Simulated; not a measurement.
The gradient vanishes at this geometry of CH3NSi (point group C3v).

```xyz
6

N      1.1748    -0.0964     0.2020
C      2.3385    -0.1908     0.3969
Si    -0.5460     0.0445    -0.0926
H     -0.8092     1.4281    -0.5720
H     -1.2480    -0.2232     1.1915
H     -0.9102    -0.9623    -1.1257
```
Charge 0, spin multiplicity 1.

**Question.** Is this stationary point a minimum or a saddle point for PBE/def2-TZVP, restricted? Give the evidence from the Hessian.

**Answer.** Minimum. Modes (cm⁻¹): 187, 187, 652, 680, 680, 908, 911, 912, 2092, 2201, 2214, 2214. Another start of this set ends 0.283 eV lower at this level (N#C[SiH3]; C3v).
